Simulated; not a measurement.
Values are calculated unless marked as measured or tabulated.
Q: Level of theory: scalar-relativistic Kohn-Sham, PBE, spin-polarised, spherical densities, finite nucleus; open shells are filled with parallel spins first (spin-orbit coupling, left out, can overturn this in heavy ions); Fermi nuclear charge, rms radius of each element as measured or else 0.836 A^(1/3) + 0.57 fm (a radial shooting solver on a logarithmic mesh with Libxc functionals). Response by self-consistent Sternheimer equations with the Hartree and adiabatic LDA kernel, the relativistic mass of each level held fixed and spin-orbit coupling left out. For heavy and open-shell atoms this level of theory can miss by tens of per cent. Rank Th3+, Nd, Ne+, Be, N, Th2+, Ca (NIST ground configurations) by static dipole polarisability, largest first.

A: Nd 200.3, Ca 152.4, Be 42.64, Th2+ 36.86, Th3+ 14.05, N 8.279, Ne+ 1.413 bohr^3.

Run times: 7 timed runs behind this needed 0.17 to 2.2 s of wall time each (median 0.63 s), on one thread (processor not recorded).
